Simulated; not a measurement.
Fl, configuration [Rn] 5f14 6d10 7s2 7p2 (a chosen configuration; the ground configuration is not known). All-electron calculation, scalar-relativistic Kohn-Sham, r2SCAN, spin-polarised, spherical densities, finite nucleus; open shells are filled with parallel spins first (spin-orbit coupling, left out, can overturn this in heavy ions); meta-GGA in the generalised Kohn-Sham scheme; Fermi nuclear charge, rms radius 6.1 fm (estimated from 0.836 A^(1/3) + 0.57 fm); hard spherical wall at 2 bohr. Program: a radial shooting solver on a logarithmic mesh with Libxc functionals.

Radial electron density D(r) = 4 pi r^2 rho(r):

```
   r/bohr * D(r) (the largest magnitude, 240, reaches the edge; | marks zero)
0.0004391 |       *
0.0005717 |         *
0.0007504 |            *
0.0009772 |                *
 0.001283 |                     *
  0.00167 |                          *
 0.002192 |                               *
 0.002855 |                                    *
 0.003717 |                                       *
 0.004879 |                                         *
 0.006353 |                                        *
 0.008339 |                                    *
  0.01086 |                                  *
  0.01425 |                                   *
  0.01856 |                                          *
  0.02416 |                                                   *
  0.03172 |                                                      *
   0.0413 |                                                *
  0.05421 |                                           *
  0.07059 |                                                 *
  0.09266 |                                                      *
   0.1207 |                                           *
   0.1571 |                                     *
   0.2062 |                                          *
   0.2685 |                                *
   0.3524 |                  *
   0.4589 |                  *
   0.6024 |              *
   0.7844 |         *
    1.021 |      *
    1.341 |     *
    1.746 | *
```

D(r) has 5 maxima, at r = 0.00492, 0.0300, 0.0883, 0.206, 0.470 bohr, and minima at 0.0118, 0.0538, 0.150, 0.391 bohr, inside which lie 1.76, 10.49, 30.19, 62.91 electrons.

Cost: the calculation behind this took 0.48 s of wall time on one thread (processor not recorded).
